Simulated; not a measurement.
Es4+, 95 electrons, occupied as [Hg] 5f9 6p5 7s1 (not the ground configuration). Calculated with a radial shooting solver on a logarithmic mesh with Libxc functionals: scalar-relativistic Kohn-Sham, PBEsol, spin-polarised, spherical densities, finite nucleus; open shells are filled with parallel spins first (spin-orbit coupling, left out, can overturn this in heavy ions); Fermi nuclear charge, rms radius 5.85 fm (estimated from 0.836 A^(1/3) + 0.57 fm).

Normalised radial functions P(r) = r R(r), r in bohr:

r           6s up    6p up
0.001096   0.0946   0.0037
0.001743   0.1197   0.0076
0.002772   0.1427   0.0156
0.004408   0.1525   0.0312
0.006955   0.1305   0.0594
0.01106    0.0519   0.1060
0.01759   -0.0879   0.1639
0.02798   -0.2150   0.1899
0.04414   -0.1506   0.0948
0.07021    0.1752  -0.1504
0.1117     0.2700  -0.2396
0.1776    -0.2816   0.1675
0.2802    -0.2334   0.2954
0.4456     0.6020  -0.4110
0.7087    -0.1563  -0.1944
1.127     -1.1002   0.8506
1.778     -0.5703   0.7909
2.828     -0.0708   0.1992
4.498     -0.0014   0.0106
7.154     0.0000   0.0001

6s up: eigenvalue -108.67 eV, 5 radial nodes at r = 0.0134, 0.0561, 0.145, 0.316, 0.674 bohr, <r> = 1.24 bohr, 90 % of the charge inside 1.75 bohr. 6p up: eigenvalue -71.835 eV, 4 radial nodes at r = 0.0539, 0.153, 0.347, 0.770 bohr, <r> = 1.50 bohr, 90 % of the charge inside 2.14 bohr.

The run behind this needed 0.45 s on one thread (processor not recorded).
